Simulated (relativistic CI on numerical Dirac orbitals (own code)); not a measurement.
**Ac50+: computed level list**

Method of calculation: Dirac-Coulomb-Breit CI, separate exchange-only KLI orbitals for each configuration, QED by a radiative potential, unscaled Slater integrals (own radial code, finite nucleus).

Configuration list (outside the closed core [Ar] 3d10): 4s²4p⁶4d³, 4s²4p⁶4d²4f, 4s²4p⁵4d⁴, 4s²4p⁵4d³4f, 4s4p⁶4d⁴, 4s4p⁶4d³4f, 4s²4p⁶4d²5s, 4s²4p⁶4d4f5s, 4s²4p⁶4d²5p, 4s²4p⁵4d³5s, 4p⁶4d⁴4f, 4s²4p⁶4d²5f, 4s4p⁶4d²4f5s, 4s²4p⁶4d5s5p, 4s²4p⁶4d²6s, 4s²4p⁶4d²6p, 4s²4p⁶4d²6f, 4s²4p⁶4d²7p, 4s²4p⁶4d4f², 4s²4p⁶4f³, 4s²4p⁵4d4f³, 4s4p⁶4d4f³, 4s²4p⁶4f²5s, 4p⁶4d⁵, 4p⁵4d⁶, 4p⁵4d⁵4f, 4s²4p⁶4d5s², 4s²4p⁶4f5s², 4s²4p⁵4d4f5s², 4s4p⁶4d4f5s². Double excitations out of closed p, d and f shells are left out; levels of such configurations are missing from the list, as are those of other unlisted configurations, and high levels can miss mixing partners. These lack a partner that the ground configuration has and come out too high: 4s²4p⁶4d²5p, 4s²4p⁵4d³5s, 4s²4p⁶4d²5f, 4s²4p⁶4d²6s, 4s²4p⁶4d²6p.

The lowest level is 4s²4p⁶4d³ ⁴F3/2, with 42 % of that term; Hund's rules for 4s²4p⁶4d³ give ⁴F with J = 3/2, in agreement.

```
No.  Configuration  Term     J  E (cm⁻¹)   %          jj configuration (%)
  1      4s²4p⁶4d³    ⁴F   3/2         0  42                  4d3/2^3 (98)
  2      4s²4p⁶4d³    ⁴F   5/2    359922  80            4d3/2^2 4d5/2 (99)
  3      4s²4p⁶4d³    ⁴P   3/2    384146  38            4d3/2^2 4d5/2 (99)
  4      4s²4p⁶4d³    ²H   9/2    404970  48            4d3/2^2 4d5/2 (99)
  5      4s²4p⁶4d³    ²G   7/2    405707  50            4d3/2^2 4d5/2 (98)
  6      4s²4p⁶4d³    ⁴P   1/2    408238  57            4d3/2^2 4d5/2 (99)
  7      4s²4p⁶4d³    ²D   5/2    508306  47            4d3/2^2 4d5/2 (97)
  8      4s²4p⁶4d³    ⁴F   7/2    758719  69            4d3/2 4d5/2^2 (98)
  9      4s²4p⁶4d³    ⁴F   9/2    780854  49            4d3/2 4d5/2^2 (98)
 10      4s²4p⁶4d³    ⁴P   3/2    799754  40            4d3/2 4d5/2^2 (99)
 11      4s²4p⁶4d³    ²P   1/2    813438  57            4d3/2 4d5/2^2 (99)
 12      4s²4p⁶4d³    ⁴P   5/2    814657  44            4d3/2 4d5/2^2 (97)
 13      4s²4p⁶4d³    ²H  11/2    821589  99            4d3/2 4d5/2^2 (99)
 14      4s²4p⁶4d³    ²F   5/2    856773  43            4d3/2 4d5/2^2 (98)
 15      4s²4p⁶4d³    ²F   7/2    857856  76            4d3/2 4d5/2^2 (98)
 16      4s²4p⁶4d³    ²D   3/2    947203  82            4d3/2 4d5/2^2 (97)
 17      4s²4p⁶4d³    ²G   9/2   1179549  48                  4d5/2^3 (99)
 18      4s²4p⁶4d³    ²P   3/2   1236058  44                  4d5/2^3 (98)
 19      4s²4p⁶4d³    ²D   5/2   1281743  58                  4d5/2^3 (98)
 20     4p⁵4d⁴(3P)   ⁴P°   3/2   1774005  20          4p3/2^3 4d3/2^4 (96)
 21     4p⁵4d⁴(3P)   ⁴D°   5/2   2098615  26    4p3/2^3 4d3/2^3 4d5/2 (96)
 22     4p⁵4d⁴(5D)   ⁴P°   1/2   2139045  27    4p3/2^3 4d3/2^3 4d5/2 (97)
 23     4p⁵4d⁴(3P)   ⁴D°   7/2   2143975  23    4p3/2^3 4d3/2^3 4d5/2 (94)
 24     4p⁵4d⁴(3P)   ²D°   3/2   2147789  26    4p3/2^3 4d3/2^3 4d5/2 (97)
 25     4p⁵4d⁴(3F)   ⁴F°   9/2   2147902  28    4p3/2^3 4d3/2^3 4d5/2 (96)
 26     4p⁵4d⁴(3F)   ⁴G°  11/2   2174240  31    4p3/2^3 4d3/2^3 4d5/2 (97)
 27     4p⁵4d⁴(1G)   ²G°   7/2   2180802  22    4p3/2^3 4d3/2^3 4d5/2 (95)
 28     4p⁵4d⁴(3G)   ⁴F°   5/2   2203825  23    4p3/2^3 4d3/2^3 4d5/2 (95)
 29     4p⁵4d⁴(3F)   ⁴D°   3/2   2220324  22    4p3/2^3 4d3/2^3 4d5/2 (92)
 30     4p⁵4d⁴(3F)   ⁴D°   5/2   2237126  23    4p3/2^3 4d3/2^3 4d5/2 (93)
 31     4p⁵4d⁴(3F)   ²G°   9/2   2254269  31    4p3/2^3 4d3/2^3 4d5/2 (96)
 32     4p⁵4d⁴(3F)   ⁴F°   7/2   2266255  25    4p3/2^3 4d3/2^3 4d5/2 (95)
 33     4p⁵4d⁴(1G)   ²F°   5/2   2276861  26    4p3/2^3 4d3/2^3 4d5/2 (70)
 34     4p⁵4d⁴(1F)   ²D°   3/2   2321191  27    4p3/2^3 4d3/2^3 4d5/2 (64)
 35     4p⁵4d⁴(5D)   ⁴D°   1/2   2322766  28    4p3/2^3 4d3/2^3 4d5/2 (71)
 36      4d²(3F)4f   ⁴H°   7/2   2438340  44            4d3/2^2 4f5/2 (95)
 37      4d²(3F)4f   ⁴I°   9/2   2446486  56            4d3/2^2 4f5/2 (96)
 38     4p⁵4d⁴(5D)   ⁶D°   7/2   2473561  30  4p3/2^3 4d3/2^2 4d5/2^2 (89)
 39     4p⁵4d⁴(5D)   ⁶D°   9/2   2482249  30  4p3/2^3 4d3/2^2 4d5/2^2 (94)
 40     4p⁵4d⁴(5D)   ⁶D°   3/2   2495009  23  4p3/2^3 4d3/2^2 4d5/2^2 (87)
 41     4p⁵4d⁴(5D)   ⁴P°   1/2   2506842  31  4p3/2^3 4d3/2^2 4d5/2^2 (98)
 42     4p⁵4d⁴(3F)   ⁴G°  11/2   2513692  30  4p3/2^3 4d3/2^2 4d5/2^2 (96)
 43     4p⁵4d⁴(3D)   ⁴D°   7/2   2518030  29  4p3/2^3 4d3/2^2 4d5/2^2 (77)
 44      4s²4p⁵4d⁴   ⁴F°   5/2   2518738  16  4p3/2^3 4d3/2^2 4d5/2^2 (72)
 45      4s²4p⁵4d⁴   ⁴D°   5/2   2528411  23  4p3/2^3 4d3/2^2 4d5/2^2 (92)
```

Energies count from the lowest computed level; ° marks odd parity. Percentages are summed over parent terms; the parents shown are those of the largest component, closed shells are left out there. Filled j subshells are mostly left out of the jj labels.

The mean weight of the leading LS term, summed over parents, in these 45 levels is 40 %, and that of the leading jj configuration (from the same eigenvectors) 94 %, so jj coupling describes them better and the LS labels are nominal.

At this charge energies of transitions that change n are usually good to better than 1 %, and those within a shell (Δn = 0) to a few per cent.

LS names give the leading component of a level, which can be under half, so a name can repeat, a term be missing and a line seem to break the LS rules.

Time and hardware: the calculation behind this took 21 s (wall time) on one thread of Arm Neoverse N1. The host was shared with other jobs.
